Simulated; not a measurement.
A structure relaxed at PBE0-D4/def2-TZVP, charge 0, multiplicity 1:

Cartesian coordinates in Å:
```
Cl 0.2197 1.5669 -2.8977
Si -0.1378 1.3734 -0.8830
Cl -0.7544 3.2097 -0.1964
C 1.4262 0.8826 -0.0186
C 1.6924 1.3118 1.2821
C 2.8256 0.8771 1.9518
C 3.7078 0.0067 1.3294
C 3.4568 -0.4276 0.0359
C 2.3237 0.0073 -0.6327
C -1.5036 0.1473 -0.6362
C -2.7386 0.3060 -1.2683
C -3.7549 -0.6124 -1.0710
C -3.5507 -1.7048 -0.2380
C -2.3302 -1.8757 0.3954
C -1.3120 -0.9542 0.1973
H 1.0127 1.9995 1.7735
H 3.0228 1.2223 2.9603
H 4.5958 -0.3309 1.8518
H 4.1480 -1.1031 -0.4548
H 2.1408 -0.3308 -1.6472
H -2.9066 1.1554 -1.9225
H -4.7092 -0.4787 -1.5673
H -4.3470 -2.4244 -0.0843
H -2.1688 -2.7283 1.0451
H -0.3587 -1.0952 0.6956
```

Q: Give its formula and SMILES.

A: C12H10Cl2Si, `Cl[Si](Cl)(c1ccccc1)c1ccccc1`.

Q: Point group (tolerance 0.08 Å, 0.16 Å for H)?

A: C1.

Q: Summarise the bond lengths by kind.

A: 2 × Cl–Si 2.055 Å; 2 × C–Si 1.852 to 1.853 Å; 12 × C–C 1.384 to 1.396 Å; 10 × C–H 1.084 to 1.085 Å.

All numbers were calculated with an electronic-structure code.

Wall-clock time of a run on this molecule (25 atoms): PBE0-D4/def2-TZVP relaxation, 25 s. It ran on one NVIDIA H100 GPU, with 11 threads of AMD EPYC 7R13. The host was shared, so the time is rough. The program was a development build.
